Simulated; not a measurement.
Two structures of CH$_{4}$BFOS, singlet, reached by relaxing down either side of one saddle point (PBE0-D4/def2-TZVP). Energies are electronic, without zero-point energy. Computed with an electronic-structure code (basis: def2-TZVPP and def2-QZVPP); correlated methods freeze the cores. Extrapolation: Hartree–Fock as exp(−7.88 √X), correlation as X^−2.97. First:

```tsv
atom	x (Å)	y (Å)	z (Å)
B1	-0.9259	0.4770	-0.0140
O2	0.3116	0.0835	-0.3582
C3	1.0687	-0.8247	0.4252
S4	-1.8658	1.6397	-1.0392
H5	-0.8997	1.7692	-1.9613
F6	-1.5180	0.0313	1.0955
H7	1.9970	-0.3353	0.7238
H8	1.3077	-1.6958	-0.1868
H9	0.5246	-1.1446	1.3150
```

Second:

B1  (-1.270, 0.746, 0.087)
O2  (-0.145, -0.157, -0.559)
C3  (0.950, -0.709, 0.207)
S4  (-1.661, 2.097, -0.835)
H5  (0.124, 0.412, -1.305)
F6  (-1.587, 0.152, 1.230)
H7  (1.586, 0.096, 0.577)
H8  (1.505, -1.387, -0.437)
H9  (0.499, -1.250, 1.034)
(Å)

Question: Which bonds change from the first to the second?

Answer: CH₄BFOS ([CH3][O][B]([F])[SH]) → CH₄O ([CH3][OH]) + BSF (still joined by a long B–O bond); bonds formed: O2–H5; bonds broken: S4–H5; bonds weakened to dative contacts: B1–O2.

Question: Give the saddle point's structure and its height above each. (Judge from chemistry; the value comes from the calculation.)

Answer: Computed: 189.0 kJ/mol above the first and 31.7 kJ/mol above the second (CCSD(T) at an estimated basis limit (MP2 extrapolated from triple and quadruple zeta, plus CCSD(T) − MP2 in triple zeta)).
```
9
angstrom
B -1.2251 0.6168 0.1058
O -0.1849 -0.2418 -0.5281
C 0.9574 -0.7132 0.2031
S -1.3515 1.9908 -0.9364
H -0.1622 0.6907 -1.2173
F -1.7283 0.1606 1.2329
H 1.5707 0.1325 0.5207
H 1.5240 -1.3710 -0.4520
H 0.6000 -1.2652 1.0711
```

The T1 diagnostic stays at or below 0.015.

Labels in which every atom is bracketed show which atoms are joined, not bond orders.

For scale, one of the runs: CCSD(T)/def2-TZVPP, 222 basis functions, launched by `dft run in.yaml --threads 4 --pin off --events-out ev --progress --plain --max-ram 9574MiB`. Time: 100 s of wall clock on 4 CPU threads of an Arm Neoverse V1; the host was shared. Peak host memory: 3.6 GiB.
